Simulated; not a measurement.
Reactions of C2H6FNOSi, SMILES `FC1OCN1[SiH3]`.

Gas-phase electronic energies from the program, PBE0-D4/def2-TZVP geometries. CCSD(T)/CBS is the MP2 limit (def2-TZVPP, def2-QZVPP) plus CCSD(T) − MP2 in def2-TZVPP, frozen cores. For Ga outer-core shells are correlated without core-valence functions, which leaves a few kJ/mol of doubt a bond. Scalar relativity is left out up to krypton. Each species was taken in one conformer, which may not be the lowest.

(1) Order these by ΔE at CCSD(T)/CBS, lowest first. (Estimate.)
A. `FC1OCN1[SiH3]` + `N=CCF` → `FC/C=N\[SiH3]` + `FC1NCO1`
B. `FC1OCN1[SiH3]` + `[OH][GaH2]` → `[SiH3][O][GaH2]` + `FC1NCO1`
C. `FC1OCN1[SiH3]` + `[SiH3][NH][AlH][Cl]` → `[SiH3][N]([SiH3])[AlH][Cl]` + `FC1NCO1`

Largest T1 diagnostic: 0.015, for `[OH][GaH2]`.

## Answers

(1) B (-51.5 kJ/mol), C (-7.8 kJ/mol), A (+24.8 kJ/mol).

Wall-clock times of runs on species here: PBE0-D4/def2-TZVP vibrational analysis (6 runs), 48 s to 3.2 min each. They ran on 2 to 4 threads of various AMD EPYC and Arm Neoverse processors (where recorded), plus one NVIDIA H100 GPU for one of the runs. Some shared hosts and GPUs; development build.
